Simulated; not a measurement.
All-electron atom: Fr XXX in [Kr] 4d10 4f12 (the NIST ground configuration).

All-electron calculation, non-relativistic Kohn-Sham, LDA (Slater exchange, Perdew-Wang correlation), spin-unpolarised, spherical densities, point nucleus; relativity is left out, which matters for an element this heavy. Program: a radial shooting solver on a logarithmic mesh with Libxc functionals.

Energy parts (eV):
part                       energy
total                  -601063.91
kinetic                 600919.16
electron-nucleus      -1377302.81
Hartree                 184997.14
exchange-correlation     -9677.39

Orbitals (lengths in bohr, moments of r in powers of bohr):
| orbital | occ. | eigenvalue (eV) | <r> | <r^4> | <r^2> |
|---|---|---|---|---|---|
| 1s | 2 | -90204.41 | 0.01740 | 4.115e-07 | 0.0004043 |
| 2s | 2 | -16136.37 | 0.07295 | 0.00006494 | 0.006233 |
| 2p | 6 | -15613.02 | 0.06154 | 0.00004036 | 0.004581 |
| 3s | 2 | -4585.853 | 0.1822 | 0.002114 | 0.03780 |
| 3p | 6 | -4332.922 | 0.1730 | 0.001843 | 0.03456 |
| 3d | 10 | -3859.880 | 0.1502 | 0.001189 | 0.02627 |
| 4s | 2 | -1683.436 | 0.3864 | 0.03952 | 0.1676 |
| 4p | 6 | -1568.639 | 0.3856 | 0.04050 | 0.1681 |
| 4d | 10 | -1355.699 | 0.3810 | 0.04152 | 0.1662 |
| 4f | 12 | -1065.076 | 0.3642 | 0.03954 | 0.1533 |

The highest occupied level is 4f at -1065.1 eV. Virial ratio -V/T = 2.00024. The density falls to 0.001 e/bohr^3 at r = 1.18 bohr. For comparison, the ionisation energy in NIST's Atomic Spectra Database is 1040 eV (theoretical). In exact Kohn-Sham theory the highest level is minus the ionisation energy, but local and semilocal functionals leave it too shallow, through self-interaction and a potential that decays too fast; potentials with the right tail come closer.

Beside tabulated values, note that spin-unpolarised runs miss the spin-polarisation part of the exchange energy of open shells.

Timing: the run behind this took 0.12 s (wall time) on one thread (processor not recorded).
